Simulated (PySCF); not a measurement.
All of these have the formula C8H9F3. Method: TDDFT CAM-B3LYP/def2-SVPD, vertical, gas phase, core orbitals frozen in the response (PySCF). Geometries: PBE0-D3(BJ)/def2-SVP; one conformer of each isolated species. Triplets are in the Tamm–Dancoff approximation.

A. `C=CC(C=C)/C=C\C(F)(F)F`
B. `C1[C@@H]2[C@H]([C@@H]1C(=C(F)F)F)CC2`
C. `FC(F)(F)C1=C[C@@H]2CC[C@H]1C2`
D. `CC/C=C\C#CCC(F)(F)F`

Lowest singlet levels (six at most, fewer where fewer were computed) with oscillator strengths:

1. 6.46 eV (f 0.014); 7.11 eV (f 0.016); 7.36 eV (f 0.436); 7.64 eV (f 0.007); 7.76 eV (f 0.003); 7.93 eV (f 0.018); T1 4.38 eV
2. 6.33 eV (f 0.067); 6.44 eV (f 0.173); 6.90 eV (f 0.204); 7.02 eV (f 0.366); 7.38 eV (f 0.004); 7.42 eV (f 0.140); T1 4.11 eV
3. 5.49 eV (f 0.255); 5.61 eV (f 0.093); 5.89 eV (f 0.008); 6.62 eV (f 0.000); 7.25 eV (f 0.244); 7.28 eV (f 0.092); T1 3.41 eV
4. 6.52 eV (f 0.156); 7.42 eV (f 0.022); 7.46 eV (f 0.017); 8.19 eV (f 0.020); 8.20 eV (f 0.008); 8.29 eV (f 0.006); T1 3.99 eV

Question: Which spectrum belongs to which structure?

Answer: 1 = B, 2 = A, 3 = D, 4 = C.
- A: S1 at 6.33 eV, HOMO-1→LUMO (94%); Löwdin shares by element: HOMO carbon 73% or more (atoms not listed hold the other 27%); LUMO carbon 62% or more (atoms not listed hold the other 38%); HOMO -9.00 and LUMO 0.12 eV.
- B: S1 at 6.46 eV, HOMO→LUMO (80%); Löwdin shares by element: HOMO carbon 52% or more, fluorine 20% or more (atoms not listed hold the other 28%); LUMO carbon 37% or more, fluorine 14% or more (atoms not listed hold the other 49%); HOMO -8.44 and LUMO 1.14 eV.
- C: S1 at 6.52 eV, HOMO→LUMO (96%); Löwdin shares by element: HOMO carbon 72% or more (atoms not listed hold the other 29%); LUMO carbon 63% or more, hydrogen 7% or more (atoms not listed hold the other 30%); HOMO -8.92 and LUMO 0.60 eV.
- D: S1 at 5.49 eV, HOMO→LUMO (66%), HOMO-1→LUMO (18%); Löwdin shares by element: HOMO carbon 82% or more (atoms not listed hold the other 18%); LUMO carbon 73% or more (atoms not listed hold the other 27%); HOMO -8.10 and LUMO 0.22 eV.
A and B have S1 within 0.14 eV of each other; their strongest listed levels stand at 7.02 eV (f 0.366) and 7.36 eV (f 0.436).
B and C have S1 within 0.07 eV of each other; their strongest listed levels stand at 7.36 eV (f 0.436) and 6.52 eV (f 0.156).

Run times: 4 timed runs behind this (TDDFT CAM-B3LYP/def2-SVPD; inputs of 20 atoms) needed 43 to 98 s of wall time each, on 2 threads of various AMD EPYC and Intel Xeon processors. The hosts were shared with other jobs.
